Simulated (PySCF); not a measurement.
Geometries of 3 isomers of C4H7Al, from PBE0-D3(BJ)/def2-SVP geometry optimisation, gas phase (PySCF). One conformer each, no zero-point energy, no frequencies.

Question: Which is lowest in electronic energy at this level?
A.
```xyz
12
angstrom
C     -1.282    1.447   -0.120
C     -0.756    0.231   -0.059
C     -0.735   -1.083    0.565
C      0.248   -0.721   -0.568
Al     2.027   -0.094   -0.100
H     -0.936    2.181   -0.854
H     -2.092    1.745    0.553
H     -1.550   -1.772    0.318
H     -0.347   -1.195    1.584
H      0.037   -1.161   -1.552
H      3.095    0.266   -1.222
H      2.331    0.128    1.446
```
B.
```xyz
12
angstrom
C      2.965    0.545    0.250
C      1.604    0.072    0.075
C      0.455   -0.327   -0.072
Al    -1.327   -0.968   -0.309
C     -2.824    0.080    0.379
H      3.546    0.434   -0.680
H      2.987    1.607    0.541
H      3.481   -0.031    1.035
H     -1.527   -2.350   -1.068
H     -3.806   -0.375    0.177
H     -2.822    1.094   -0.058
H     -2.731    0.218    1.470
```
C.
```xyz
12
angstrom
Al     2.048   -0.582   -0.804
C      0.444   -0.448    0.300
C     -0.899   -0.241   -0.356
C     -1.629    0.354    0.804
C     -0.292    0.868    0.382
H      3.255   -1.523   -0.372
H      2.127    0.274   -2.147
H      0.423   -1.052    1.225
H     -1.193   -0.305   -1.403
H     -2.501    0.980    0.580
H     -1.709   -0.223    1.738
H     -0.003    1.861    0.039
```

Answer: B. That is `CC#[C][AlH][CH3]`, 20.2 kcal/mol below the next.

```json
{"SMILES": "CC#[C][AlH][CH3]", "atoms numbered as above": "[CH3:1][C:2]#[C:3][AlH:4][CH3:5]", "E (Eh)": "-398.52335", "relative (kcal/mol)": "0.0", "relative (kJ/mol)": "0.0", "dipole (D)": "1.51"}
{"SMILES": "C=C1C[C@@H]1[AlH2]", "atoms numbered as above": "[CH2:1]=[C:2]1[CH2:3][C@@H:4]1[AlH2:5]", "E (Eh)": "-398.49114", "relative (kcal/mol)": "20.2", "relative (kJ/mol)": "84.6", "dipole (D)": "0.80"}
{"SMILES": "[AlH2][C@@H]1[C@H]2C[C@@H]12", "atoms numbered as above": "[AlH2:1][C@@H:2]1[C@H:3]2[CH2:4][C@@H:5]12", "E (Eh)": "-398.47948", "relative (kcal/mol)": "27.5", "relative (kJ/mol)": "115.2", "dipole (D)": "0.74"}
```

As drawn, the lowest has a C≡C bond, which the highest lacks; the highest has a three-membered ring, which the lowest lacks.

Time and hardware: 3 timed runs behind this (PBE0-D3(BJ)/def2-SVP geometry optimisation; inputs of 12 atoms) took 15 to 46 s of wall time each, on one thread of AMD EPYC 9R45 or Arm Neoverse V1 (where recorded). Some hosts were shared, so the times are rough.
